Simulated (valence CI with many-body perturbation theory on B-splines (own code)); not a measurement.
**Lv CXII: one-electron terms**

Method: relativistic CI+MBPT: three valence electrons over a frozen Dirac-Fock core [He], a basis of 11 s, 11 p, 9 d, 7 f, 5 g, 2 h, 1 i functions for each j, with the one-electron correlation potential Σ1 (screened to all orders), the two-electron term Σ2, the three-electron term Σ3, Breit, model QED; selected single and double excitations, second order for the rest (own B-spline code, finite nucleus).

No measured spectrum was set against this ion. As an estimate, large intervals hold to a few tenths of a per cent, small ones and those within an open d or f shell to about a per cent. The start configuration was taken from a lighter ion of the sequence.

These are the spectroscopic orbitals of the CI (the correlating ones are not listed), shaped by the core and the other valence electrons. h is the expectation value of the core's Dirac-Fock operator, without the valence repulsion; Σ1 is computed up to l = 3 at one energy for each symmetry, that of its lowest orbital but kept below the first core excitation, so for empty shells it is not the orbital's own correlation shift; Breit and QED include the response of the core.

| Orbital | h (hartree) | Σ1 (cm⁻¹) | Breit (cm⁻¹) | QED (cm⁻¹) | ⟨r⟩ (bohr) |
| --- | --- | --- | --- | --- | --- |
| 2s1/2 | -2243.6 | -2893 | 704250 | 1035020 | 0.03649 |
| 3s1/2 | -928.68 | -823 | 184236 | 285778 | 0.09087 |
| 4s1/2 | -496.26 | -327 | 69174 | 112573 | 0.1723 |
| 5s1/2 | -306.66 | -160 | 33426 | 54921 | 0.2805 |
| 2p1/2 | -2236.9 | -13140 | 1500877 | 298025 | 0.02775 |
| 3p1/2 | -927.35 | -3303 | 358402 | 60397 | 0.08245 |
| 4p1/2 | -495.81 | -1277 | 126211 | 22591 | 0.1640 |
| 5p1/2 | -306.45 | -618 | 60257 | 10814 | 0.2723 |
| 2p3/2 | -1704.1 | -2322 | 225335 | 196388 | 0.04097 |
| 3p3/2 | -768.78 | -634 | 71081 | 52529 | 0.1022 |
| 4p3/2 | -430.63 | -258 | 49647 | 21253 | 0.1907 |
| 5p3/2 | -273.87 | -129 | 25200 | 10619 | 0.3060 |
| 3d3/2 | -767.85 | -243 | 8935 | 6140 | 0.08486 |
| 4d3/2 | -430.23 | -114 | 5073 | 4021 | 0.1736 |
| 5d3/2 | -273.67 | -60.4 | 2241 | 2337 | 0.2891 |
| 3d5/2 | -736.29 | -148 | 2300 | 16123 | 0.09045 |
| 4d5/2 | -416.71 | -67.8 | 1339 | 7947 | 0.1804 |
| 5d5/2 | -266.73 | -35.9 | 693 | 4305 | 0.2975 |
| 4f5/2 | -416.67 | -14.6 | 47.2 | -1422 | 0.1540 |
| 5f5/2 | -266.71 | -8.7 | 39.8 | -630 | 0.2711 |
| 4f7/2 | -410.49 | -12.1 | 14.1 | 1579 | 0.1577 |
| 5f7/2 | -263.52 | -7.0 | 11.9 | 899 | 0.2753 |
| 5g7/2 | -263.51 |  | 0.2 | -514 | 0.2397 |
| 5g9/2 | -261.66 |  | 0.1 | 410 | 0.2425 |

Among the shells of the start configuration 2s2 2p1, Σ1 is largest in size for 2p1/2, where it is 0.0027 % of h.

Lowest root of each symmetry, sizes in configuration state functions:

```csv
J,Parity,Roots,Reference,Variational,Second order,Change by selected CI (cm⁻¹),Change by second order (cm⁻¹)
1/2,even,16,50,9849,5375,-60315,0
3/2,even,19,70,17432,13844,-28366,0
5/2,even,14,66,19180,24422,-29164,-1
7/2,even,4,41,9008,15047,-17792,-2
9/2,even,2,23,6034,12180,-17777,-2
1/2,odd,15,48,9765,3921,-51964,0
3/2,odd,21,72,18722,15440,-31337,0
5/2,odd,12,62,18251,21525,-23458,-2
7/2,odd,5,43,9851,18443,-20838,-3
9/2,odd,1,20,4689,8424,-17321,-1
11/2,odd,1,8,4119,7076,-17319,-1
```

The run behind this took 1.8 min of wall time on one thread of Arm Neoverse V1. The host was shared, so the time is rough.
